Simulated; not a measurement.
One change: `C[Si](Cl)(Cl)I` becomes `Cl[Si](Cl)(Cl)I`.

PBE0-D4/def2-TZVP geometries, multiplicity 1.

Elements past krypton have def2 core potentials.

```tsv
property	`C[Si](Cl)(Cl)I`
ideal-gas entropy at 298 K and 1 bar (rigid rotor, harmonic PBE0-D4/def2-TZVP) / J/(mol·K)	379
LUMO energy (PBE0/def2-TZVPP) / eV	-0.83
LUMO energy (PBE/def2-TZVPP) / eV	-1.70
size of the dipole moment (PBE/def2-TZVPP) / D	1.78
LUMO energy (ωB97M-V/def2-TZVPP) / eV	1.08
HOMO–LUMO gap (ωB97M-V/def2-TZVPP) / eV	11.14
```

Task: Give the same properties after the change, and the shifts. (Estimate.)

Result: The calculation gave: 
```csv
property,`Cl[Si](Cl)(Cl)I`,shift
"ideal-gas entropy at 298 K and 1 bar (rigid rotor, harmonic PBE0-D4/def2-TZVP) / J/(mol·K)",364,-15
LUMO energy (PBE0/def2-TZVPP) / eV,-1.46,-0.63
LUMO energy (PBE/def2-TZVPP) / eV,-2.33,-0.63
size of the dipole moment (PBE/def2-TZVPP) / D,0.43,-1.35
LUMO energy (ωB97M-V/def2-TZVPP) / eV,0.49,-0.59
HOMO–LUMO gap (ωB97M-V/def2-TZVPP) / eV,10.86,-0.28
```

With PBE0 the HOMO falls by 0.32 eV and the LUMO falls by 0.63 eV, so the gap narrows by about 0.31 eV. PBE moves the HOMO by -0.30 eV and ωB97M-V by -0.31 eV. The zero-point energy changes by -92.4 kJ/mol with -9 modes. Dipoles are sizes alone; their direction can turn.

Spin–orbit coupling is left out; it splits and shifts lone-pair levels of the heavy atoms by tenths of an eV.

Positive LUMOs are unbound, so they and the gaps depend on the basis.

Wall-clock times of runs on species here (5 to 8 atoms): PBE0-D4/def2-TZVPP single point (2 runs), 1.3 to 3.7 s each; B97M-V/def2-TZVPP single point (2 runs), 2.3 to 5 s each; PBE0-D4/def2-TZVP relaxation (2 runs), 9 to 20 s each; PBE0-D4/def2-TZVP vibrational analysis (2 runs), 22 to 96 s each. They ran on 4 threads of AMD EPYC 9R45 or Intel Xeon Platinum 8581C. The hosts were shared with other jobs. The program was a development build.
